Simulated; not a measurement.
The gradient vanishes at this geometry of Al2(mu-OH)2H4.

```xyz
10

Al     1.3986     0.1587     0.0411
Al    -1.3986    -0.1587    -0.0414
O     -0.1392     1.1994     0.1049
H     -0.2200     2.0324    -0.3600
H      2.1424     0.0268     1.4354
H      2.1733     0.4628    -1.3088
O      0.1392    -1.1995    -0.1048
H      0.2199    -2.0320     0.3613
H     -2.1738    -0.4630     1.3081
H     -2.1418    -0.0269    -1.4360
```
Charge 0, spin multiplicity 1.

Q: Minimum or saddle, according to PBE0/def2-TZVP, restricted?

A: Minimum. Modes (cm⁻¹): 133, 274, 299, 400, 411, 465, 498, 501, 514, 586, 603, 645 (the lowest ones).
